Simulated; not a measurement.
A set of 12 reactions (redistribution), with CCSD(T)/CBS values in kJ/mol:

```
                                                                                   reaction     ΔE
                  `[OH][SnH2][SeH]` + `[CH3][AlH][CH3]` → `[CH3][AlH][SnH2][OH]` + `C[SeH]`   90.2
                          `C[Si](C)(C)O` + `FB(S)O[SiH3]` → `C[Si](C)(O)[SiH3]` + `COB(F)S`  195.9
                           `N=C[SiH](N)F` + `N[CH2][SnH3]` → `NC[SiH](N)F` + `N=[CH][SnH3]`   -3.5
                     `CC(C)[O][Sn][OH]` + `N[SiH](F)Cl` → `CC(C)[O][Sn][Cl]` + `N[SiH](O)F`  -87.0
                                              `BB[SiH3]` + `OB(O)CF` → `BB[SiH2]O` + `OBCF`   18.6
                `O[Si@@H](F)N[Si@@H](O)F` + `BC[SiH3]` → `BC[SiH](O)F` + `O[SiH](F)N[SiH3]`   24.4
`C[Si](C)(C)O` + `[SiH3]N([SiH2]Cl)[SiH2]Cl` → `C[Si](C)(O)[SiH3]` + `CN([SiH2]Cl)[SiH2]Cl`  140.8
                      `[CH3][GaH][SiH2]S` + `[SiH3]OCS` → `SCO[SiH2]S` + `[CH3][GaH][SiH3]`  -22.6
          `[OH][GeH2][GeH3]` + `F[SiH2]C[SiH3]` → `[OH][GeH2][CH2][SiH3]` + `F[SiH2][GeH3]`   29.0
           `[CH3][AlH][SnH2][SiH3]` + `O[SiH2]S` → `O[SiH2][SnH2][SiH3]` + `[CH3][AlH][SH]`  -25.6
                                     `CS[SiH]` + `OB(Cl)O[SiH3]` → `CS[Si]O[SiH3]` + `OBCl`   -7.1
                   `FC(F)(F)COB(Cl)Cl` + `C[NH][GaH2]` → `CNB(Cl)Cl` + `FC(F)(F)C[O][GaH2]`  -29.8
```

Program: an electronic-structure code. Geometries: PBE0-D4/def2-TZVP. ΔE: electronic, gas phase. CCSD(T)/CBS is the MP2 limit (def2-TZVPP, def2-QZVPP) plus CCSD(T) − MP2 in def2-TZVPP, frozen cores. This one scheme is used for every species. DFT in def2-TZVPP. B3LYP here is the variant with VWN-RPA as its local correlation; programs differ in this. Elements past krypton have def2 core potentials. For Ga, Ge, Se, Sn outer-core shells are correlated without core-valence functions, which leaves a few kJ/mol of doubt a bond. Scalar relativity is left out up to krypton. One conformer a species, not always the lowest. Close contacts that the SMILES don't draw, and that count in the energies: H···B 1.34 Å in `BB[SiH2]O`; S···Ga 2.84 Å in `[CH3][GaH][SiH2]S`.

(1) Give the mean, mean absolute and largest difference (level minus CCSD(T)/CBS, kJ/mol) for: PBE0-D4, B3LYP-D4, ωB97M-V, B2PLYP, r2SCAN, PBE0, B3LYP, HF/def2-TZVPP, SCS-MP2/def2-TZVPP, CCSD(T)/def2-TZVPP, HF/def2-QZVPP, MP2/def2-QZVPP, SCS-MP2/def2-QZVPP, CCSD/CBS(def2). (Estimate.)

The largest T1 diagnostic in the set is 0.016, for `CC(C)[O][Sn][OH]` (customary mark 0.02).

CCSD(T)/CBS is a level of theory with its own doubt, and the functionals carry their triple-zeta basis error, so these figures describe this set and don't rank the functionals.

Answers

(1) Computed: 
```tsv
level	mean	mean absolute	largest
PBE0-D4	-2.9	5.0	-20.2
B3LYP-D4	-0.9	5.8	23.0
ωB97M-V	0.6	2.2	5.8
B2PLYP	0.0	3.2	14.4
r2SCAN	-0.2	3.4	-8.0
PBE0	-2.8	5.7	-20.7
B3LYP	-0.9	6.2	25.3
HF/def2-TZVPP	5.5	11.9	80.7
SCS-MP2/def2-TZVPP	0.7	2.7	6.7
CCSD(T)/def2-TZVPP	-0.3	2.2	8.3
HF/def2-QZVPP	5.6	12.1	79.0
MP2/def2-QZVPP	0.9	4.6	-15.6
SCS-MP2/def2-QZVPP	0.9	2.5	9.4
CCSD/CBS(def2)	0.9	2.1	12.0
```

Wall-clock times of runs on species here (5 to 15 atoms): PBE0-D4/def2-TZVPP single point (46 runs), 0.95 to 12 s each on 2 to 4 threads, plus one NVIDIA H100 GPU for 7 of the runs; B97M-V/def2-TZVPP single point (31 runs), 2.3 to 19 s each on 2 to 4 threads, plus one NVIDIA H100 GPU for one of the runs; wB97M-V/def2-TZVPP single point (46 runs), 2.8 to 30 s each on 2 to 4 threads, plus one NVIDIA H100 GPU for 7 of the runs; CCSD(T)/def2-QZVPP single point (4 runs), 13 s to 4.8 min each on 2 threads, plus one NVIDIA H100 GPU for 3 of the runs; PBE0-D4/def2-TZVP relaxation (46 runs), 8.5 s to 2.9 min each on 2 to 4 threads, plus one NVIDIA H100 GPU for 9 of the runs; PBE0-D4/def2-TZVP vibrational analysis (31 runs), 34 s to 4.6 min each on 2 to 4 threads, plus one NVIDIA H100 GPU for 2 of the runs. They ran on various AMD EPYC, Arm Neoverse and Intel Xeon processors (where recorded). Some hosts and some GPUs were shared with other jobs. The program was a development build.
